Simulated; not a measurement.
Species: Pu1.875+. Configuration: [Hg] 5f6 6p5.125 7s1 (fractional occupations, a model configuration).

All-electron calculation, non-relativistic Kohn-Sham, PBE, spin-unpolarised, spherical densities, point nucleus; relativity is left out, which matters for an element this heavy. Program: a radial shooting solver on a logarithmic mesh with Libxc functionals.

Energy parts (eV):
part                       energy
total                  -735026.48
kinetic                 734882.12
electron-nucleus      -1742543.01
Hartree                 284893.65
exchange-correlation    -12259.23

Orbitals (lengths in bohr, moments of r in powers of bohr; <r^-3> diverges for s and p1/2):
orbital	occ.	eigenvalue (eV)	<r^-3>	<r^4>	<1/r>	<r^2>
1s	2	-105059.6	-	3.005e-07	93.44	0.0003456
2s	2	-18309.03	-	0.00004687	22.18	0.005298
2p	6	-17727.44	30090	0.00002901	22.22	0.003888
3s	2	-4653.411	-	0.001498	8.748	0.03182
3p	6	-4367.660	6843	0.001296	8.715	0.02900
3d	10	-3833.855	1248	0.0008236	8.668	0.02189
4s	2	-1194.449	-	0.02853	3.978	0.1420
4p	6	-1061.566	1784	0.02922	3.903	0.1422
4d	10	-813.5733	299.4	0.03005	3.755	0.1404
4f	14	-469.2298	77.91	0.02985	3.526	0.1306
5s	2	-269.6116	-	0.4953	1.856	0.5953
5p	6	-217.5719	430.9	0.5978	1.767	0.6481
5d	10	-126.3857	60.34	0.9754	1.565	0.8055
5f	6	-23.6071	7.938	6.548	1.080	1.805
6s	2	-50.0213	-	12.78	0.7860	2.987
6p	5.125	-35.6253	67.22	20.93	0.6967	3.766
7s	1	-13.2160	-	398.1	0.3206	16.81

The highest occupied level is 7s at -13.216 eV. Virial ratio -V/T = 2.00020. The density falls to 0.001 e/bohr^3 at r = 4.59 bohr.

Run time: the calculation behind this took 0.16 s on one thread (processor not recorded).
